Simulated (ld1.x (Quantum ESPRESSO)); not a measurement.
What one change does to a pseudopotential (astatine (At), TM)

* Element: At (Z = 85)
* Generator: ld1.x (Quantum ESPRESSO) 7.5
* Type: norm-conserving Troullier–Martins (Kleinman–Bylander form)
* Functional: PBE
* Relativity: scalar-relativistic
* Frozen core: [Xe] 4f14 5d10
* Valence charge: 7
* Reference configuration: 6s2 6p3.5 (charge +1.5)
* Partial waves: 6p (bound): rc 2.30 bohr; 6d channel at -0.1 Ry: rc 2.50 bohr; 6s (bound): rc 1.50 bohr
* Local potential: the s channel
* Core correction: Bessel-smoothed model core inside 0.70 bohr

All-electron outer shells of the reference configuration (PBE, scalar-relativistic, ld1.x):

| shell | level (eV) | outermost node (bohr) | outermost maximum (bohr) |
| --- | --- | --- | --- |
| 6s | -32.46 | 0.93 | 1.70 |
| 6p | -18.68 | 1.07 | 2.11 |

Change: reference 6s1.5 6p5.5.

Cutoffs: the cutoffs (Ry, on a coarse ladder) from which the occupation-weighted sum of valence levels, in a spherical-Bessel basis at the reference potential, stays within 10 and 1 mRy of its value at 400 Ry; they do not see the model core or the augmentation charge, which bear on the density cutoff. Errors are all-electron minus pseudo energies relative to the spin-unpolarised reference configuration.

Question: What does the change do?

Answer: The potential gets neither clearly harder nor softer (60 Ry and 110 Ry → 55 Ry and 110 Ry); the range in which the d phases agree narrows (upper end 2.2 → 0.6); neither file shows a bound ghost.

```tsv
quantity	base	changed
cutoff, loose	60 Ry	55 Ry
cutoff, tight	110 Ry	110 Ry
loose cutoff by channel (10 mRy a level)	p 12 Ry, s 40 Ry	p 12 Ry, s 35 Ry
bound ghosts	none	none
largest error over its own tests, meV	-179	-95
s: phases at 2.69 bohr within 0.05 rad from the reference energy up to (Ry; the scan ends near 5)	0.3	1.2
p: phases at 2.69 bohr within 0.05 rad from the reference energy up to (Ry; the scan ends near 5)	2.1	3.0
d: phases at 2.69 bohr within 0.05 rad from the reference energy up to (Ry; the scan ends near 5)	2.2	0.6
```

Of two timed runs behind this, the shorter needed 2.8 s of wall time and the longer 2.9 s, on one thread (processor not recorded).
